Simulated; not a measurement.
Reactions of CH3BO3, SMILES `O=CB(O)O`.

Computed with an electronic-structure code on PBE0-D4/def2-TZVP structures; ΔE is electronic, products minus reactants. CCSD(T)/CBS adds triple-zeta CCSD(T) − MP2 to the extrapolated MP2 energy (def2 sets, frozen cores). This one scheme is used for every species. DFT in def2-TZVPP. B3LYP here is the variant with VWN-RPA as its local correlation; programs differ in this. Elements past krypton have def2 core potentials. For Se, Te outer-core shells are correlated without core-valence functions, which leaves a few kJ/mol of doubt a bond. Scalar relativity is left out up to krypton. One conformer a species, not always the lowest.

```json
{"reaction": "`O=CB(O)O` + `C=CN[SiH3]` → `C=CN([SiH3])C=O` + `OBO`", "B3LYP-D4 (kJ/mol)": "-41", "r2SCAN-D4 (kJ/mol)": "-46", "CCSD(T)/CBS(def2) (kJ/mol)": "-38"}
{"reaction": "`O=CB(O)O` + `CC[TeH]` → `CC[Te]B(O)O` + `C=O`", "B3LYP-D4 (kJ/mol)": "-27", "r2SCAN-D4 (kJ/mol)": "-30", "CCSD(T)/CBS(def2) (kJ/mol)": "-33"}
{"reaction": "`O=CB(O)O` + `CNC=N` → `CN(C=N)C=O` + `OBO`", "B3LYP-D4 (kJ/mol)": "-48", "r2SCAN-D4 (kJ/mol)": "-55", "CCSD(T)/CBS(def2) (kJ/mol)": "-43"}
{"reaction": "`O=CB(O)O` + `O[SiH3]` → `OB(O)O[SiH3]` + `C=O`", "B3LYP-D4 (kJ/mol)": "-120", "r2SCAN-D4 (kJ/mol)": "-119", "CCSD(T)/CBS(def2) (kJ/mol)": "-119"}
{"reaction": "`O=CB(O)O` + `FC(F)(F)[SeH]` → `OB(O)[Se]C(F)(F)F` + `C=O`", "B3LYP-D4 (kJ/mol)": "-47", "r2SCAN-D4 (kJ/mol)": "-50", "CCSD(T)/CBS(def2) (kJ/mol)": "-49"}
{"reaction": "`O=CB(O)O` + `CC(C)[TeH]` → `CC(C)[Te]B(O)O` + `C=O`", "B3LYP-D4 (kJ/mol)": "-27", "r2SCAN-D4 (kJ/mol)": "-31", "CCSD(T)/CBS(def2) (kJ/mol)": "-34"}
```

Largest T1 diagnostic: 0.015, for `C=O`.

Wall times of runs on species here (4 to 16 atoms): PBE0-D4/def2-TZVPP single point (15 runs), 0.35 to 6.5 s each on 2 to 4 threads, plus one NVIDIA H100 GPU for 3 of the runs; PBE0-D4/def2-TZVP vibrational analysis (10 runs), 4 s to 3 min each on 2 to 4 threads, plus one NVIDIA H100 GPU for 2 of the runs. They ran on various AMD EPYC, Arm Neoverse and Intel Xeon processors (where recorded). Some hosts and some GPUs were shared, and the program was a development build.
